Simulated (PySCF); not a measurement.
A mixed set of molecules. Computed, not measured: TDDFT B3LYP/def2-SVPD, vertical, gas phase, core orbitals frozen in the response in PySCF. Geometries: GFN2-xTB; one conformer of each isolated species. Triplets are in the Tamm–Dancoff approximation. Ions are computed without counter-ions or solvent.

**Question.** Rank by computed HOMO energy, lowest first.
A. `C1C[P@H+]2CC[C@@H]1C2`
B. `O=C(Cl)/C(Cl)=C/F`
C. `C#CP(C)C(=C)C`
D. `Cn1cc(C=O)nn1`
E. `C[N+](C)(C)C`
F. `[P@H+]1(CC)C=C1CC`
G. `C[C@@H]1SCS[C@@H]1C`
H. `C[C@H]1CCSCS1`

**Answer.** E (-15.77 eV), A (-13.21 eV), F (-12.92 eV), B (-8.09 eV), D (-7.43 eV), C (-6.49 eV), G (-6.21 eV), H (-5.99 eV).

```csv
SMILES,HOMO (eV),f (S1),S1 (eV),α (au),LUMO (eV),T1 (eV),S1 mainly
C[N+](C)(C)C,-15.77,0.000,10.53,52.2,-4.16,10.28,H→L (97%) in one of a degenerate set
C1C[P@H+]2CC[C@@H]1C2,-13.21,0.009,7.59,78.7,-4.59,7.41,H→L (98%)
CCC1=C[P@@H+]1CC,-12.92,0.017,6.07,89.4,-5.74,4.80,H→L (61%)
O=C(Cl)/C(Cl)=C/F,-8.09,0.000,4.29,69.2,-2.89,3.20,H-1→L (94%)
Cn1cc(C=O)nn1,-7.43,0.000,3.81,72.1,-1.99,3.30,H→L (96%)
C#CP(C)C(=C)C,-6.49,0.055,5.18,97.5,-0.39,4.21,H→L (76%)
C[C@@H]1SCS[C@@H]1C,-6.21,0.001,4.62,98.0,-0.45,4.28,H→L (96%)
C[C@H]1CCSCS1,-5.99,0.006,4.90,100.1,-0.05,4.49,H→L (94%)
```

H and L stand for HOMO and LUMO.

Time and hardware: 8 timed runs behind this (TDDFT B3LYP/def2-SVPD; inputs of 8 to 19 atoms) needed 19 s to 2.1 min of wall time each (median 47 s), on one thread (processor not recorded).
